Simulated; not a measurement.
All-electron atom: the gadolinium ion Gd4+ in [Xe] 4f6 (the NIST ground configuration). Calculated with a radial shooting solver on a logarithmic mesh with Libxc functionals: scalar-relativistic Kohn-Sham, r2SCAN, spin-polarised, spherical densities, finite nucleus; open shells are filled with parallel spins first (spin-orbit coupling, left out, can overturn this in heavy ions); meta-GGA in the generalised Kohn-Sham scheme; Fermi nuclear charge, rms radius 5.1569 fm.

Radial electron density D(r) = 4 pi r^2 rho(r):

```
   r/bohr * D(r) (the largest magnitude, 113, reaches the edge; | marks zero)
0.0008982 | *
 0.001037 | *
 0.001188 |  *
 0.001362 |  *
  0.00156 |   *
 0.001802 |    *
 0.002064 |     *
 0.002365 |       *
 0.002709 |        *
 0.003129 |          *
 0.003585 |             *
 0.004107 |               *
 0.004743 |                  *
 0.005434 |                      *
 0.006225 |                         *
 0.007132 |                            *
 0.008237 |                                *
 0.009437 |                                   *
  0.01081 |                                      *
  0.01239 |                                       *
  0.01431 |                                        *
  0.01639 |                                        *
  0.01878 |                                       *
  0.02151 |                                      *
  0.02484 |                                    *
  0.02846 |                                    *
  0.03261 |                                    *
  0.03766 |                                       *
  0.04315 |                                           *
  0.04943 |                                               *
  0.05664 |                                                    *
  0.06541 |                                                      *
  0.07494 |                                                     *
  0.08585 |                                                  *
  0.09836 |                                             *
   0.1136 |                                         *
   0.1301 |                                        *
   0.1491 |                                           *
   0.1722 |                                               *
   0.1973 |                                               *
    0.226 |                                           *
    0.259 |                                   *
   0.2991 |                         *
   0.3426 |                    *
   0.3925 |                   *
   0.4497 |                      *
   0.5194 |                       *
    0.595 |                     *
   0.6817 |                 *
    0.781 |            *
    0.902 |        *
    1.033 |      *
    1.184 |     *
    1.367 |    *
    1.567 |  *
    1.795 | *
    2.056 |*
    2.375 |*
    2.721 *
    3.117 *
    3.571 *
    4.124 *
    4.725 *
```

D(r) has 4 maxima, at r = 0.0151, 0.0675, 0.188, 0.515 bohr, and minima at 0.0289, 0.124, 0.371 bohr, inside which lie 1.93, 11.17, 29.31 electrons.

The calculation behind this took 0.29 s of wall time on one thread (processor not recorded).
